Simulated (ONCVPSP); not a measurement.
# What one change does to a pseudopotential (Cm (Z = 96), ONCV)

```
Element                 : curium
Generator               : ONCVPSP 4.0.1
Type                    : optimised norm-conserving Vanderbilt (ONCV)
Functional              : PBE
Relativity              : scalar-relativistic
Frozen core             : [Xe] 4f14 5d10
Valence charge          : 18
Reference configuration : 5f7 6s2 6p6 6d1 7s1.75 (charge +0.25)
Partial waves           : 6s+7s: rc 2.25 bohr, ncon 4, nbas 8, qcut 6.3 1/bohr, 2 projectors; 6p: rc 2.50 bohr, ncon 4, nbas 8, qcut 7 1/bohr, 2 projectors, debl 3.3 Ha; 6d: rc 3.10 bohr, ncon 3, nbas 7, qcut 5 1/bohr, 2 projectors, debl 0.9 Ha; 5f: rc 1.15 bohr, ncon 3, nbas 6, qcut 9.6 1/bohr, 1 projector
Local potential         : polynomial inside 1.00 bohr (lpopt 5, dvloc0 6 Ha)
Core correction         : Teter function, fcfact 1.75, rcfact 1.15
```

All-electron outer shells of the reference configuration (PBE, scalar-relativistic, ld1.x):

```csv
shell,level (eV),outermost node (bohr),outermost maximum (bohr)
5d,-122.53,0.40,0.73
6s,-57.54,0.72,1.23
6p,-27.44,0.82,1.49
5f,-8.29,0.40,0.91
7s,-5.80,1.60,3.19
6d,-3.36,0.98,2.22
```

Change: s: qcut 6.8; p: qcut 7.5; d: qcut 5.4; f: qcut 10.3.

Cutoffs: the cutoffs (Ha) at which the residual kinetic energy of the hardest occupied pseudo-wave falls to 1 and 0.1 mHa per electron; they do not see the model core or the augmentation charge, which bear on the density cutoff. Errors are all-electron minus pseudo energies relative to the spin-unpolarised reference configuration.

Task: How do hardness, ghosts and transferability respond?

Result: The potential gets softer (112 Ha and 181 Ha → 73 Ha and 157 Ha); both files keep a bound ghost (p, s); the errors of the 3 common tests hardly move.

```tsv
quantity	base	changed
cutoff, loose	112 Ha	73 Ha
cutoff, tight	181 Ha	157 Ha
loose cutoff by channel	s 13 Ha, p 12 Ha, d 5.9 Ha, f 112 Ha	s 14 Ha, p 15 Ha, d 5.9 Ha, f 73 Ha
bound ghosts	s, p	s, p
GHOST(+) flags under 300 eV	d at 57.8 eV	d at 58.2 eV
tests with a reliable result	3 of 4	3 of 4
error for 5f7 6s2 6p6 6d1 7s2, meV [ΔE -1.29 eV]	+0.8	+0.8
error for 5f7 6s2 6p6 6d1 7s1, meV [ΔE 5.85 eV]	-3.5	-3.5
error for 5f7 6s2 6p6 6d1 7s0, meV [ΔE 18.69 eV]	-11	-11
s: phases at 2.29 bohr within 0.05 rad from the reference energy up to (Ha; the scan ends near 5)	4.8	to the end of the scan
p: phases at 2.53 bohr within 0.05 rad from the reference energy up to (Ha; the scan ends near 5)	to the end of the scan	to the end of the scan
d: phases at 3.14 bohr within 0.05 rad from the reference energy up to (Ha; the scan ends near 5)	2.1	2.1
f: phases at 1.16 bohr within 0.05 rad from the reference energy up to (Ha; the scan ends near 5)	to the end of the scan	to the end of the scan
rms error of d²Exc/dni dnj with the model core, mHa	3.04	3.01
```

 A true bound ghost makes a file unfit for plane-wave use even where its test errors are small: the radial tests pick states by their node count and pass the ghost by.

Two timed runs behind this needed 4.9 s of wall time each, on one thread (processor not recorded).
